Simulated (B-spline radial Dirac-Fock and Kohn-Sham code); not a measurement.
## 6s photoionisation of Ac³⁺ near threshold

System: the Ac³⁺ ion, [Xe] 4f14 5d10 6s2 6p6. The computed 6s threshold is 70.47 eV; without correlation, outer thresholds are uncertain by 1 to 2 eV.

The run's input, task.json:

```json
{"items": [{
  "Z": 89,
  "q": 3,
  "cfg": [[1, 0, 2], [2, 0, 2], [2, 1, 6], [3, 0, 2], [3, 1, 6], [3, 2, 10], [4, 0, 2], [4, 1, 6], [4, 2, 10], [4, 3, 14], [5, 0, 2], [5, 1, 6], [5, 2, 10], [6, 0, 2], [6, 1, 6]],
  "A": 227,
  "rrms": 5.6697,
  "do": ["binding", "quiet", "photo", "scan"],
  "hv": [21.22, 892.0, 1253.6, 1486.9, 2000, 3680.0, 4000, 4830.0, 5470.0, 22162.9, 30000, 40000, 61700.0, 78800.0, 127000.0, 136000.0]
}]}
```

Command: `python xray_run.py task.json out`

Level of theory: Dirac-Hartree-Slater photoionisation with all multipoles and Dirac-Fock thresholds; a radial finite-basis atomic code. Interchannel coupling and autoionising resonances are not included, so magnitudes near threshold are approximate.

| kinetic energy (eV) | σ (Mb) | β |
| --- | --- | --- |
| 1.5 | 0.0922 | -0.83 |
| 1.9 | 0.0915 | -0.82 |
| 2.3 | 0.0907 | -0.82 |
| 2.9 | 0.0898 | -0.81 |
| 3.7 | 0.0886 | -0.79 |
| 4.6 | 0.0872 | -0.77 |
| 5.7 | 0.0855 | -0.75 |
| 7.2 | 0.0836 | -0.72 |
| 9.0 | 0.0813 | -0.68 |
| 11.2 | 0.0786 | -0.62 |
| 14.0 | 0.0753 | -0.55 |
| 17.5 | 0.0712 | -0.49 |
| 21.9 | 0.0683 | -0.37 |
| 27.4 | 0.0646 | -0.22 |
| 34.2 | 0.0604 | -0.04 |
| 42.8 | 0.0558 | 0.14 |
| 53.5 | 0.0509 | 0.33 |
| 66.9 | 0.0457 | 0.52 |
| 83.7 | 0.0406 | 0.69 |
| 104.7 | 0.0359 | 0.87 |
| 130.9 | 0.0314 | 1.03 |
| 163.6 | 0.0268 | 1.16 |
| 204.6 | 0.0220 | 1.26 |
| 255.8 | 0.0178 | 1.34 |
| 319.9 | 0.0142 | 1.42 |
| 400.0 | 0.0112 | 1.50 |

The cross section shows no minimum in this range. It is largest at the lowest energy, 0.0922 Mb. β ranges from -0.83 (at 1.5 eV) to 1.50.
